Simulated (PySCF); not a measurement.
## Levels of Ds⁹¹⁺ from EOM-EA-GCCSD

Reference: closed-shell Ds⁹²⁺, [Ar]; one electron is added. Calculated with PySCF 2.14, two-component X2C-1e with screened spin-orbit coupling, an uncontracted even-tempered set (16 s from 15 bohr⁻², ratio 2.6; 15 p from 20 bohr⁻², ratio 2.6; 5 d from 20 bohr⁻², ratio 2.8; 3 f from 290 bohr⁻², ratio 2.8); frozen [Ne]; the 56 highest virtual spinors dropped; of the others 54 kept and the rest restored at second order. No Breit or QED terms. Binding energies in eV.

```tsv
level	Koopmans	second order	EOM-CCSD
3d3/2	14192.9	14194.6	14194.4
3d5/2	13721.0	13722.1	13721.9
```

For comparison, the ionisation energy of Ds⁹¹⁺ is 14200 ± 300 eV (theoretical estimate listed by NIST; NIST Atomic Spectra Database, ionization energies).

Only part of the computed levels is shown.

The PySCF run behind this took 2.8 s of wall time on one thread of AMD EPYC 7R13. The host was shared with other jobs. Work shared with other runs, such as the integrals, isn't counted.
